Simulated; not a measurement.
Program: an electronic-structure code.

Input:

```yaml
crystal:
  periodic: [false, false, false]
  atoms:
    - { symbol: C, position_ang: [-1.004578, 0.81822, -0.598183] }
    - { symbol: Sn, position_ang: [0.569531, -0.672311, -0.253157] }
    - { symbol: S, position_ang: [1.868511, -0.140415, 1.796907] }
    - { symbol: H, position_ang: [-0.544502, 1.819035, -0.698183] }
    - { symbol: H, position_ang: [-1.711643, 0.820209, 0.252581] }
    - { symbol: H, position_ang: [-1.548514, 0.563568, -1.528621] }
    - { symbol: H, position_ang: [1.765993, -0.638959, -1.511318] }
    - { symbol: H, position_ang: [-0.113242, -2.268456, -0.106798] }
    - { symbol: H, position_ang: [0.807044, -0.347091, 2.629773] }
basis:
  gaussian: { orbitals: def2-SVP }
hamiltonian:
  xc: blyp
neb:
  order_check: false
  images: 5
  f_tol: 0.05
  max_iterations: 8
  final_atoms:
    - { symbol: C, position_ang: [-1.04687088, 0.77768162, -0.569659] }
    - { symbol: Sn, position_ang: [0.45109956, -0.77991494, -0.18779064] }
    - { symbol: S, position_ang: [1.19642817, -0.71873202, 2.18114748] }
    - { symbol: H, position_ang: [-0.60598162, 1.77274339, -0.37165822] }
    - { symbol: H, position_ang: [-1.91558633, 0.62024901, 0.09627327] }
    - { symbol: H, position_ang: [-1.3724324, 0.72333696, -1.62669274] }
    - { symbol: H, position_ang: [1.82902024, -0.58248455, -1.23554773] }
    - { symbol: H, position_ang: [-0.21921684, -2.37224748, -0.36259746] }
    - { symbol: H, position_ang: [1.77214011, 0.51316801, 2.05952604] }
  initial_path:
    images:
      - { positions_ang: [[-1.004578, 0.81822, -0.598183], [0.569531, -0.672311, -0.253157], [1.868511, -0.140415, 1.796907], [-0.544502, 1.819035, -0.698183], [-1.711643, 0.820209, 0.252581], [-1.548514, 0.563568, -1.528621], [1.765993, -0.638959, -1.511318], [-0.113242, -2.268456, -0.106798], [0.807044, -0.347091, 2.629773]] }
      - { positions_ang: [[-0.97453405, 0.77102943, -0.55021349], [0.56188329, -0.70989198, -0.25783797], [1.77221965, -0.28002448, 1.82347651], [-0.50337638, 1.79154995, -0.59115436], [-1.71149495, 0.74448829, 0.27599839], [-1.51724363, 0.58919419, -1.5028534], [1.76748812, -0.61929699, -1.51548176], [-0.12471035, -2.29491116, -0.20363756], [0.81836828, -0.03833725, 2.50470464]] }
      - { positions_ang: [[-0.94449011, 0.72383886, -0.50224399], [0.55423559, -0.74747297, -0.26251894], [1.67592831, -0.41963396, 1.85004602], [-0.46225075, 1.7640649, -0.48412572], [-1.7113469, 0.66876758, 0.29941579], [-1.48597325, 0.61482037, -1.47708581], [1.76898325, -0.59963497, -1.51964552], [-0.1361787, -2.32136631, -0.30047711], [0.82969257, 0.2704165, 2.37963628]] }
      - { positions_ang: [[-0.91444616, 0.6766483, -0.45427448], [0.54658788, -0.78505395, -0.26719991], [1.57963696, -0.55924345, 1.87661554], [-0.42112513, 1.73657985, -0.37709708], [-1.71119885, 0.59304687, 0.32283318], [-1.45470288, 0.64044656, -1.45131821], [1.77047837, -0.57997296, -1.52380929], [-0.14764704, -2.34782147, -0.39731667], [0.84101685, 0.57917025, 2.25456792]] }
      - { positions_ang: [[-0.95858773, 0.71032607, -0.49273599], [0.51475844, -0.78334095, -0.24073015], [1.45190069, -0.61240631, 1.97812618], [-0.48274396, 1.74863436, -0.37528413], [-1.77932801, 0.60211425, 0.24731321], [-1.42727939, 0.66807669, -1.50977639], [1.78999233, -0.58081015, -1.4277221], [-0.17150364, -2.35596347, -0.3857436], [1.15139127, 0.5571695, 2.18955396]] }
      - { positions_ang: [[-1.0027293, 0.74400385, -0.53119749], [0.482929, -0.78162794, -0.2142604], [1.32416443, -0.66556916, 2.07963683], [-0.54436279, 1.76068888, -0.37347118], [-1.84745717, 0.61118163, 0.17179324], [-1.39985589, 0.69570683, -1.56823456], [1.80950628, -0.58164735, -1.33163492], [-0.19536024, -2.36410548, -0.37417053], [1.46176569, 0.53516875, 2.12454]] }
      - { positions_ang: [[-1.04687088, 0.77768162, -0.569659], [0.45109956, -0.77991494, -0.18779064], [1.19642817, -0.71873202, 2.18114748], [-0.60598162, 1.77274339, -0.37165822], [-1.91558633, 0.62024901, 0.09627327], [-1.3724324, 0.72333696, -1.62669274], [1.82902024, -0.58248455, -1.23554773], [-0.21921684, -2.37224748, -0.36259746], [1.77214011, 0.51316801, 2.05952604]] }
  spring: -5.0
```

Command:

```bash
$ dft run input.yaml --threads 1 --pin off --max-ram 2048MiB --backend cpu --events-out ev --progress --plain --runs-dir out
```

Question: What happens when this is run?

Answer: The input was rejected before any iteration.

```
Error: invalid value for `neb.spring`: must be finite and > 0; got -5 eV/Å²
```

The BLYP/def2-SVP path search behind this (9 atoms in its input) lasted 0.05 s of wall time on one thread of Intel Xeon at 2.7 GHz. The host was shared, and the program was a development build.
